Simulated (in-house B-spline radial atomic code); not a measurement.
Successive ionisation energies of radon; each step leads to the configuration of the next row (after the last: bare). Dirac energy differences include first-order Breit, QED and recoil terms. NIST's values go from ground level to ground level; the uncertainty of those that are theory runs from under 0.1 % in few-electron ions to several per cent in heavy many-electron ones. Computed with an all-electron radial atomic-structure program (B-spline basis): Dirac-Hartree-Fock, average of the configuration, finite nuclei.

```json
{"ion": "Rn74+", "configuration": "[Ne] 3s2", "ionisation energy (eV)": "10122.9", "tabulated value (eV)": "10120", "computed minus tabulated (eV)": "3", "highest orbital": "3s1/2", "largest mean radius (bohr)": "0.15002"}
{"ion": "Rn75+", "configuration": "[Ne] 3s1", "ionisation energy (eV)": "?", "tabulated value (eV)": "?", "computed minus tabulated (eV)": "?", "highest orbital": "?", "largest mean radius (bohr)": "?"}
{"ion": "Rn76+", "configuration": "[He] 2s2 2p6", "ionisation energy (eV)": "22707.2", "tabulated value (eV)": "21770", "computed minus tabulated (eV)": "937", "highest orbital": "2p3/2", "largest mean radius (bohr)": "0.061564"}
{"ion": "Rn77+", "configuration": "[He] 2s2 2p5", "ionisation energy (eV)": "23130.4", "tabulated value (eV)": "22160", "computed minus tabulated (eV)": "970", "highest orbital": "2p3/2", "largest mean radius (bohr)": "0.061328"}
{"ion": "Rn78+", "configuration": "[He] 2s2 2p4", "ionisation energy (eV)": "23557.1", "tabulated value (eV)": "22600", "computed minus tabulated (eV)": "957", "highest orbital": "2p3/2", "largest mean radius (bohr)": "0.061094"}
{"ion": "Rn79+", "configuration": "[He] 2s2 2p3", "ionisation energy (eV)": "23987.5", "tabulated value (eV)": "22990", "computed minus tabulated (eV)": "997", "highest orbital": "2p3/2", "largest mean radius (bohr)": "0.06086"}
{"ion": "Rn80+", "configuration": "[He] 2s2 2p2", "ionisation energy (eV)": "24421.5", "tabulated value (eV)": "26310", "computed minus tabulated (eV)": "-1889", "highest orbital": "2p3/2", "largest mean radius (bohr)": "0.060628"}
{"ion": "Rn81+", "configuration": "[He] 2s2 2p1", "ionisation energy (eV)": "?", "tabulated value (eV)": "?", "computed minus tabulated (eV)": "?", "highest orbital": "?", "largest mean radius (bohr)": "?"}
{"ion": "Rn82+", "configuration": "[He] 2s2", "ionisation energy (eV)": "27485.4", "tabulated value (eV)": "27490", "computed minus tabulated (eV)": "-5", "highest orbital": "2s1/2", "largest mean radius (bohr)": "0.060165"}
{"ion": "Rn83+", "configuration": "[He] 2s1", "ionisation energy (eV)": "27902.1", "tabulated value (eV)": "27903.1", "computed minus tabulated (eV)": "-1", "highest orbital": "2s1/2", "largest mean radius (bohr)": "0.059931"}
{"ion": "Rn84+", "configuration": "1s2", "ionisation energy (eV)": "?", "tabulated value (eV)": "?", "computed minus tabulated (eV)": "?", "highest orbital": "?", "largest mean radius (bohr)": "?"}
{"ion": "Rn85+", "configuration": "1s1", "ionisation energy (eV)": "112841.2", "tabulated value (eV)": "112842.2", "computed minus tabulated (eV)": "-1", "highest orbital": "1s1/2", "largest mean radius (bohr)": "0.014884"}
```

**Question.** Fill in the row of Rn75+.

**Answer.** ionisation energy (eV): 10286.0; tabulated value (eV): 10290; computed minus tabulated (eV): -4; highest orbital: 3s1/2; largest mean radius (bohr): 0.14947.

**Question.** Fill in the row of Rn81+.

**Answer.** ionisation energy (eV): 24859.1; tabulated value (eV): 26830; computed minus tabulated (eV): -1971; highest orbital: 2p3/2; largest mean radius (bohr): 0.060396.

**Question.** Fill in the row of Rn84+.

**Answer.** ionisation energy (eV): 110839.4; tabulated value (eV): 110846.3; computed minus tabulated (eV): -7; highest orbital: 1s1/2; largest mean radius (bohr): 0.014965.

**Question.** Where is the largest jump?

**Answer.** From Rn83+ to Rn84+, by a factor of 3.97 (27902 to 110840 eV); the highest orbital goes from 2s1/2 to 1s1/2.

Where a p, d or f electron is removed, the computed value is a mean over both j, so it misses the tabulated one by a part of the spin-orbit splitting; averaging over terms and missing correlation add to the gap, relatively most at low charge.

Run times: 12 timed runs behind this took 0.12 to 0.44 s of wall time each (median 0.33 s), on one thread (processor not recorded).
